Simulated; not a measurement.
def2 core potentials replace the inner electrons of Sn.

# adamantane-like cage (HSn)3(trifluoromethylSn)O6 (charge 0, multiplicity 1)

Calculation: CAM-B3LYP-D3(BJ)/def2-SVP // B3LYP-D3(BJ)/def2-SVP.

```json
{
  "HOMO": "-9.81 eV",
  "dipole_moment": "2.21 D",
  "LUMO": "-1.20 eV",
  "HOMO–LUMO gap": "8.61 eV",
  "total_energy": "-1647.2398 Ha",
  "cost": "around 60 core-seconds (rough)"
}
```

Bonds (Å): Sn1–O5 1.989, Sn1–O6 1.989, Sn1–O7 1.989, Sn1–C14 2.208, Sn2–O5 1.998, Sn2–O9 1.993, Sn2–O10 1.993, Sn2–H11 1.698, Sn3–O6 1.998, Sn3–O8 1.993, Sn3–O10 1.993, Sn3–H12 1.698, Sn4–O7 1.998, Sn4–O8 1.993, Sn4–O9 1.993, Sn4–H13 1.698, C14–F15 1.338, C14–F16 1.338, C14–F17 1.338. Angles (°): O5–Sn1–O6 105.6, O5–Sn1–O7 105.6, O5–Sn1–C14 113.1, O6–Sn1–O7 105.6, O6–Sn1–C14 113.1, O7–Sn1–C14 113.1, O5–Sn2–O9 104.3, O5–Sn2–O10 104.4, O5–Sn2–H11 114.0, O9–Sn2–O10 104.5, O9–Sn2–H11 114.3, O10–Sn2–H11 114.2, O6–Sn3–O8 104.4, O6–Sn3–O10 104.3, O6–Sn3–H12 114.0, O8–Sn3–O10 104.5, O8–Sn3–H12 114.2, O10–Sn3–H12 114.3, O7–Sn4–O8 104.3, O7–Sn4–O9 104.4, O7–Sn4–H13 114.0, O8–Sn4–O9 104.5, O8–Sn4–H13 114.3, O9–Sn4–H13 114.2, Sn1–O5–Sn2 117.5, Sn1–O6–Sn3 117.5, Sn1–O7–Sn4 117.5, Sn3–O8–Sn4 119.1, Sn2–O9–Sn4 119.1, Sn2–O10–Sn3 119.1, Sn1–C14–F15 110.7, Sn1–C14–F16 110.7, Sn1–C14–F17 110.7, F15–C14–F16 108.2, F15–C14–F17 108.2, F16–C14–F17 108.2.
Charge 0, spin multiplicity 1.
